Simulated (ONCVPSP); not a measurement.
**Plane-wave convergence, ONCV potential for P**

phosphorus, optimised norm-conserving Vanderbilt (ONCV), made with ONCVPSP 4.0.1 (PBE, scalar-relativistic). Core [Ne], reference 3s1.75 3p3.25. Waves: 3s: rc 1.70 bohr, ncon 3, nbas 7, qcut 4.7 1/bohr, 1 projector; 3p: rc 1.50 bohr, ncon 4, nbas 7, qcut 6.5 1/bohr, 2 projectors, debl 1.7 Ha; d scattering state at 0.41 Ha: rc 1.30 bohr, ncon 3, nbas 6, qcut 8.1 1/bohr, 2 projectors, debl 2.3 Ha. Local part: polynomial inside 1.10 bohr (lpopt 5, dvloc0 0 Ha). Core correction: Teter function, fcfact 3.5, rcfact 1.1.

Q: For each optimised wave give the share of its norm inside rc, the residual kinetic energy above qcut (Ha) and the cutoffs (Ha) for errors of 10, 1, 0.1 and 0.01 mHa per electron.

A:

| wave | norm inside rc | residual KE | 10 mHa | 1 mHa | 0.1 mHa | 0.01 mHa |
| --- | --- | --- | --- | --- | --- | --- |
| 3s | 0.451 | 1.5e-04 | 6.2 | 9.0 | 12.4 | 47.7 |
| 3p | 0.196 | 2.7e-05 | 3.0 | 4.4 | 11.0 | 52.4 |
| p projector 2 | 0.208 | 3.9e-03 | 5.9 | 59.4 | 87.4 | 104.6 |
| d projector 1 | 0.137 | 5.7e-05 | 15.9 | 24.6 | 31.2 | 74.5 |
| d projector 2 | 0.129 | 5.2e-04 | 22.8 | 30.9 | 49.6 | 90.3 |

The occupied waves need 9.0 Ha and 12 Ha for 1 and 0.1 mHa. The cutoffs count occupied waves only; projector 2 of the p channel, the hardest unoccupied one, needs 59 Ha at the loose tolerance. 3 of 4 tests not solved or not reliable.

Cost: the ONCVPSP run behind this took 1.9 s on one thread (processor not recorded).
